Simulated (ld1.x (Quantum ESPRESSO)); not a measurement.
# Building the PAW potential for Hf (PW91, scalar-relativistic).

Input for ld1.x (Quantum ESPRESSO) 7.5:

```
&input
   title='Hf', zed=72., rel=1, dft='PW91', iswitch=3,
   config='[Xe] 4f14 5d2 6s1.75 6p0.25',
   nld=3, rlderiv=4.85, eminld=-2.0, emaxld=5.0, deld=0.02
 /
 &inputp
   pseudotype=3, lpaw=.true., tm=.true., lloc=-1, rcloc=2.00,
   nlcc=.true., new_core_ps=.true., rcore=2.40,
   which_augfun='PSQ', rmatch_augfun_nc=.true.,
   file_pseudopw='Hf.UPF', file_wfcaegen='ae.wfc', file_wfcncgen='nc.wfc', file_beta='beta', file_chi='chi', file_wfcusgen='us.wfc'
 /
6
6S  1  0   1.75   0.00  2.10  2.60  0.0
6S  1  0   0.00   0.20  2.10  2.60  0.0
6P  2  1   0.25   0.00  3.25  4.45  0.0
6P  2  1   0.00   3.95  3.25  4.45  0.0
5D  3  2   2.00   0.00  1.85  2.55  0.0
5D  3  2   0.00   0.95  1.85  2.55  0.0
 &test
   configts(1)='5d2 6s1.75 6p0.25'
 /
```

Command:

```bash
ld1.x < Hf.in > Hf.out
```

Output (shortened: banner, matrices, multipoles, cross overlaps and the repeated all-electron block are left out):

```
[... start of the log left out ...]

       r > 2.43 : true rho core
      Core charge pseudized with two Bessel functions
      Integrated core pseudo-charge :   6.21
      Wfc-us  6S rcutus= 2.581  Estimated cut-off energy=    18.22 Ry
      Wfc-us  6S rcutus= 2.581  Estimated cut-off energy=     7.12 Ry
      Wfc-us  6P rcutus= 4.474  Estimated cut-off energy=     3.82 Ry
      Wfc-us  6P rcutus= 4.474  Estimated cut-off energy=     6.84 Ry
      Wfc-us  5D rcutus= 2.581  Estimated cut-off energy=    17.19 Ry
      Wfc-us  5D rcutus= 2.581  Estimated cut-off energy=    28.20 Ry

     Required augmentation: PSQ   radius:    4.450000

     Q pseudized with Bessel functions
     Expected ecutrho=     145.0701 due to l1=  2   l2=  2

     Estimated PAW energy = -620.972749 Ryd

     ------------------- End of pseudopotential generation -------------------

     Computing logarithmic derivative in   4.85303

       Warning: n=1, l=0 expected 0 nodes, found 1
       Setting wfc to zero for this iteration
       (This warning will only be printed once per wavefunction)

       Zero norm: self consistency problem; state:  2 (l=  0, j=0.0)

 %%%%%%%%%%%%%%%%%%%%%%%%%%%%%%%%%%%%%%%%%%%%%%%%%%%%%%%%%%%%%%%%%%%%%%%%%%%%%%
     Error in routine new_paw_hamiltonian (1):
     negative rho
 %%%%%%%%%%%%%%%%%%%%%%%%%%%%%%%%%%%%%%%%%%%%%%%%%%%%%%%%%%%%%%%%%%%%%%%%%%%%%%

     stopping ...
```

The run stopped because the pseudo-density turned negative during the self-consistent test, most likely because a state had been found with a wrong node count and its wave set to zero before.

The run took about 0.51 s on one core of a shared server CPU.
